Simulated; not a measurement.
The numbers below are computed, except where a source is named.
Question: Species: Db VIII. Configuration: [Rn] 5f12. Code: a radial shooting solver on a logarithmic mesh with Libxc functionals. Model: Dirac Kohn-Sham, PBEsol, spin-unpolarised, spherical densities, finite nucleus; open shells fill j = l - 1/2 first; Fermi nuclear charge, rms radius 5.96 fm (estimated from 0.836 A^(1/3) + 0.57 fm). Some entries of the table are withheld. Estimate them.

orbital  occ.  eigenvalue (hartree)  <r^2> (bohr^2)
1s1/2       2             -5921.236       0.0001760
2s1/2       2             -1169.595        0.002529
2p1/2       2             -1135.865        0.001674
2p3/2       4             -857.7714        0.002825
3s1/2       2             -309.9911         0.01653
3p1/2       2             -293.9067         0.01458
3p3/2       4             -227.6728         0.02056
3d3/2       4             -202.4168         0.01516
3d5/2       6             -190.2223         0.01671
4s1/2       2             -87.61644         0.07480
4p1/2       2             -79.95235         0.07319
4p3/2       4             -61.57513         0.09805
4d3/2       4                   (1)         0.09432
4d5/2       6                   (2)          0.1017
4f5/2       6             -30.54661         0.08955
4f7/2       8             -29.64445         0.09285
5s1/2       2             -23.74708          0.2975
5p1/2       2             -20.46073          0.3128
5p3/2       4             -15.46079          0.4178
5d3/2       4             -10.64865             (3)
5d5/2       6              -9.91340             (4)
6s1/2       2              -6.43068           1.293
6p1/2       2              -5.32581           1.497
5f5/2       6              -4.41414          0.8265
6p3/2       4              -4.33346           2.040
5f7/2       6              -4.27967          0.8643

Answer: 
(1) 4d3/2 eigenvalue (hartree): -49.54694
(2) 4d5/2 eigenvalue (hartree): -46.38949
(3) 5d3/2 <r^2> (bohr^2): 0.4877
(4) 5d5/2 <r^2> (bohr^2): 0.5275

Time and hardware: the calculation behind this took 0.18 s (wall time) on one thread (processor not recorded).
